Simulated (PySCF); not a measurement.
An unknown gives this computed stick spectrum. The calculation used TDDFT B3LYP/def2-SVPD, vertical, gas phase, core orbitals frozen in the response (PySCF). Geometries: GFN2-xTB, one conformer each.

```csv
state,E (eV),f,"main configurations (H = HOMO, L = LUMO)"
S1,3.78,0.0001,H→L (94%)
S2,4.88,0.0008,H-1→L (94%)
S3,5.19,0.016,H→L+1 (96%)
S4,5.50,0.0040,"H→L+2 (45%), H-1→L+2 (28%), H→L+3 (12%)"
S5,5.70,0.127,"H-2→L (58%), H→L+3 (21%), H→L+2 (11%)"
S6,5.76,0.0052,H-1→L+1 (92%)
S7,5.88,0.108,"H-2→L (29%), H→L+3 (28%), H→L+2 (23%)"
S8,5.96,0.012,"H-1→L+2 (41%), H→L+3 (25%), H→L+2 (16%)"
```

Triplets computed (Tamm–Dancoff): 3.47, 3.87, 4.86 eV.

Orbital energies (eV): HOMO-3 -9.06, HOMO-2 -7.29, HOMO-1 -6.90, HOMO -6.39, LUMO -1.25, LUMO+1 -0.52, LUMO+2 -0.06.

Problem. Which structure fits?
A. `Cc1ccccc1O`
B. `CSCOC(=S)O[SiH3]`
C. `[SiH3]C1CCSCC1`

Solution. B. Its S1, at 3.78 eV, is the lowest among the candidates; the nearest of the others has S1 at 5.13 eV. S1 is HOMO→LUMO (94%). S1 has the pattern of n→π* at C=S. At the same level the other candidates give, for their lowest levels:
- `Cc1ccccc1O`: 5.13 eV (f 0.033); 5.50 eV (f 0.003); 5.86 eV (f 0.026); 6.27 eV (f 0.004); 6.30 eV (f 0.000); T1 4.09 eV; HOMO -6.26, LUMO -0.32 eV
- `[SiH3]C1CCSCC1`: 5.23 eV (f 0.001); 5.53 eV (f 0.023); 5.91 eV (f 0.032); 5.99 eV (f 0.004); 6.30 eV (f 0.023); T1 4.86 eV; HOMO -6.04, LUMO 0.18 eV

The values belong to the conformer `[CH3:1][S:2][CH2:3][O:4][C:5](=[S:6])[O:7][SiH3:8]`: C1–S2–C3–O4 -69°, S2–C3–O4–C5 180°, C3–O4–C5–S6 -1°, O4–C5–O7–Si8 0°.

Run times: 3 timed runs behind this (TDDFT B3LYP/def2-SVPD; inputs of 16 to 19 atoms) took 75 s to 1.9 min of wall time each, on one thread of Arm Neoverse N1 or Intel Xeon at 2.5 GHz (where recorded). Some hosts were shared with other jobs.
